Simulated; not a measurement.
Reactions of `COB(F)OC`.

Isolated molecules relaxed with PBE0-D4/def2-TZVP; ΔE leaves out vibrations. CBS: MP2 limit from def2 TZ/QZ plus the TZ coupled-cluster correction, frozen cores. This one scheme is used for every species. Elements past krypton have def2 core potentials. For Br, Hf outer-core shells are correlated without core-valence functions, which leaves a few kJ/mol of doubt a bond. Scalar relativity is left out up to krypton. One conformer a species, not always the lowest.

Task: Order these by ΔE at CCSD(T)/CBS, lowest first. (Estimate.)
A. `COB(F)OC` + `O[SiH3]` → `COB(F)O[SiH3]` + CH₃OH
B. `COB(F)OC` + `COB(S)Br` → `COB(F)Br` + `COB(S)OC`
C. `COB(F)OC` + `[F][Hf]([F])([F])[Br]` → `COB(Br)OC` + `[F][Hf]([F])([F])[F]`

Result: A (-0.5 kcal/mol), B (+1.4 kcal/mol), C (+10.2 kcal/mol).

Largest T1 diagnostic: 0.016, for `[F][Hf]([F])([F])[F]`.

Wall times of runs on species here: PBE0-D4/def2-TZVP vibrational analysis (9 runs), 22 s to 3.6 min each. They ran on 2 to 4 threads of Arm Neoverse V1 or Arm Neoverse V2 (where recorded), plus one NVIDIA H100 GPU for one of the runs. Some shared hosts and GPUs; development build.
